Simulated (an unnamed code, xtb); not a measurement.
# Relative energy of two structures of CH3BClLi

We compare X, a singlet given by its coordinates, with Y, a singlet given by its coordinates. Both are isolated molecules in the gas phase, relaxed with PBE-D3(BJ)/def2-SVP.

X (Å):

```csv
atom,x (Å),y (Å),z (Å)
C,-0.8265,1.7687,-0.7234
B,0.5223,1.8430,-0.1746
Cl,-2.3270,2.1595,0.2887
Li,-0.7715,0.8569,1.1975
H,0.6951,2.0498,1.0419
H,1.4935,1.5881,-0.8616
H,-1.1748,1.5421,-1.7407
```

Close contacts (Å): C1–B2 1.46, C1–Cl3 1.85, C1–Li4 2.13, B2–Li4 2.13, Cl3–Li4 2.22, C1–H7 1.10, B2–H5 1.25, B2–H6 1.22, Li4–H5 1.90.

Y (Å):

```xyz
7

C     0.2453   -0.9012    0.1195
B     0.9881   -0.0218   -0.7798
Cl    0.9588    1.8458   -0.3557
Li   -0.9767    0.7492   -0.0350
H     1.4908   -0.2237   -1.8642
H     0.1341   -1.9766   -0.0940
H     0.0188   -0.6442    1.1788
```

Close contacts (Å): C1–B2 1.46, C1–Li4 2.06, B2–Cl3 1.92, B2–Li4 2.24, Cl3–Li4 2.25, C1–H6 1.10, C1–H7 1.11, B2–H5 1.21, Li4–H7 2.10.

Runs give these differences E(Y) − E(X): GFN2-xTB −1.106 eV; HF/STO-3G −1.754 eV (at GFN2-xTB geometries); r2SCAN-D4/def2-SVP −1.465 eV (at GFN2-xTB geometries).

Task: Estimate E(Y) − E(X) at the level CCSD(T)/def2-TZVPP.

Result: Calculated at CCSD(T)/def2-TZVPP: E(Y) − E(X) = −1.422 eV, so structure Y lies lower.

Level by level:

| level | geometry | E(Y) − E(X) (eV) | departure from the last row (eV) | job, with rough time for the two |
| --- | --- | --- | --- | --- |
| GFN2-xTB | GFN2-xTB | −1.106 | +0.316 | optimisation |
| HF/STO-3G | GFN2-xTB | −1.754 | −0.331 | single point, 0.2 s |
| r2SCAN-D4/def2-SVP | GFN2-xTB | −1.465 | −0.042 | single point, 2.7 s |
| PBE-D3(BJ)/def2-SVP | PBE-D3(BJ)/def2-SVP | −1.416 | +0.007 | optimisation, 19 s |
| HF/def2-TZVPP | PBE-D3(BJ)/def2-SVP | −1.537 | −0.115 | part of the CCSD(T) run |
| MP2/def2-TZVPP | PBE-D3(BJ)/def2-SVP | −1.490 | −0.068 | part of the CCSD(T) run |
| CCSD(T)/def2-TZVPP | PBE-D3(BJ)/def2-SVP | −1.422 |  | single point, 66 s |

The levels shown agree on the order. The largest departure from CCSD(T)/def2-TZVPP is that of HF/STO-3G, 0.331 eV.

With harmonic frequencies from PBE-D3(BJ)/def2-SVP (ideal gas, rigid rotor, one conformer each, 400 K, 1 atm): on the last row, ΔE + ΔZPE = −1.383, ΔH = −1.382, ΔG = −1.386 eV.

The correlated steps freeze 7 core orbitals; the last core shell of Li is correlated, in a basis made for valence electrons. Programs: unnamed code, xtb 6.7.1; the last row on 2 threads of Arm Neoverse V1 on a shared host.
